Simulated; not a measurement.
Reactions of C$_{2}$H$_{3}$ClO, SMILES `O=CCCl`.

Program: an electronic-structure code. Geometries: PBE0-D4/def2-TZVP. ΔE: electronic, gas phase. CBS: MP2 limit from def2 TZ/QZ plus the TZ coupled-cluster correction, frozen cores. This one scheme is used for every species. Functionals use def2-TZVPP. For Br, Ge, Se outer-core shells are correlated without core-valence functions, which leaves a few kJ/mol of doubt a bond. Scalar relativity is left out up to krypton. Each species was taken in one conformer, which may not be the lowest.

| reaction | ωB97M-V (kcal/mol) | ωB97X-V (kcal/mol) | CCSD/CBS(def2) (kcal/mol) | B2PLYP (kcal/mol) |
| --- | --- | --- | --- | --- |
| `O=CCCl` + `OC1=CC1` → `OC1=C(CCl)C1` + `C=O` | 2.9 | 2.8 | 2.5 | 2.0 |
| `O=CCCl` + HBr → `O=CCBr` + HCl | -2.0 | -1.8 | -2.6 | -2.5 |
| `O=CCCl` + `[GeH3][SeH]` → `O=C[Se][GeH3]` + `CCl` | -5.1 | -4.7 | -4.5 | -6.8 |
| `O=CCCl` + `CCO` → `CCOC=O` + `CCl` | -16.4 | -17.1 | -14.8 | -16.9 |
| `O=CCCl` + `[ZnH2]` → `Cl[CH2][ZnH]` + `C=O` | 2.1 | 2.5 | 0.4 | 1.2 |

(1) Give the CCSD(T)/CBS values in the same order. (An estimate is asked.)

Largest T1 diagnostic: 0.016, for `[ZnH2]`.

## Answers

(1) Computed: 2.2, -2.8, -5.9, -15.4, 0.2 kcal/mol.

Wall-clock times of runs on species here (2 to 11 atoms): PBE0-D4/def2-TZVPP single point (14 runs), 0.2 to 3.3 s each; PBE0-D4/def2-TZVP vibrational analysis (11 runs), 1.5 to 68 s each. They ran on 2 to 4 threads of various AMD EPYC, Arm Neoverse and Intel Xeon processors (where recorded). Some hosts were shared, and the program was a development build.
